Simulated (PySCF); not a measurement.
## Spinor energies of Md⁸⁴⁺ (mendelevium, charge +84)

Start: [Ne] 3s2 3p5; 3p1/2 filled at m_j = +1/2; 3p3/2 filled at m_j = -3/2, -1/2, +1/2, +3/2. Calculated with PySCF 2.14 in an even-tempered Gaussian basis (17 s from 36 bohr⁻², ratio 2.4; 15 p from 47 bohr⁻², ratio 2.4; 4 d from 160 bohr⁻², ratio 2.6; 4 f from 240 bohr⁻², ratio 2.6): generalised Hartree-Fock with the X2C-1e Hamiltonian and a Gaussian nucleus; one run each with spin-orbit coupling (SO) screened by Boettger's factors, then bare. This is a chosen level, not necessarily the ground level.

```tsv
spinor shell	electrons	ε, screened SO (eV)	ε, bare SO (eV)	weight of nominal j (bare SO)	rms radius, bare SO (bohr)
1s1/2	2	-154542.6	-154537.0	1.000	0.0131
2s1/2	2	-36420.4	-36419.1	1.000	0.0529
2p1/2	2	-35535.0	-35672.7	1.000	0.0436
2p3/2	4	-29295.7	-29267.8	1.000	0.0543
3s1/2	2	-14364.5	-14364.2	1.000	0.130
3p1/2	1	-14034.7	-14070.6	1.000	0.121
3p3/2	4	-12336.5	-12328.7	1.000	0.139
```

| quantity | screened SO | bare SO |
| --- | --- | --- |
| E (hartree) | -26214.51016 | -26220.92198 |
| M_J | 1/2 | 1/2 |
| ⟨J²⟩ | 0.750 | 0.750 |
| ⟨L²⟩ | 2.177 | 2.186 |
| ⟨S²⟩ | 0.927 | 0.936 |

Each row is a mean over spinors that exchange with the open shell spreads, by up to 38.401 eV (2p1/2).

Breit and QED terms are absent; they matter most for the inner s and p1/2 levels.

Densities and radii are taken from the X2C orbitals without a picture-change correction, which distorts them close to the nucleus.
